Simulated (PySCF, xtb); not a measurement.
C3H6GeO, SMILES C#CC[O][GeH3]. One conformer was computed; it need not be the lowest.

Harmonic wavenumbers (cm⁻¹) from GFN2-xTB (xtb) at its own minimum, in rising order: 29, 105, 154, 188, 284, 387, 569, 574, 622, 638, 695, 752, 786, 837, 974, 977, 1050, 1202, 1317, 1442, 1915, 1968, 2119, 2287, 2837, 2864, 3394.

What does TPSSh-D3(BJ)/def2-SVP run with PySCF give at its own minimum? (The exact figures need the calculation; the answer reports its results.)

36, 113, 123, 215, 325, 444, 622, 636, 667, 714, 740, 854, 863, 890, 961, 1014, 1101, 1253, 1396, 1485, 2140, 2141, 2208, 2220, 2963, 2997, 3473. Paired by order, the mean absolute difference is 68 cm⁻¹ and the zero-point energies are 44.3 and 46.6 kcal/mol.
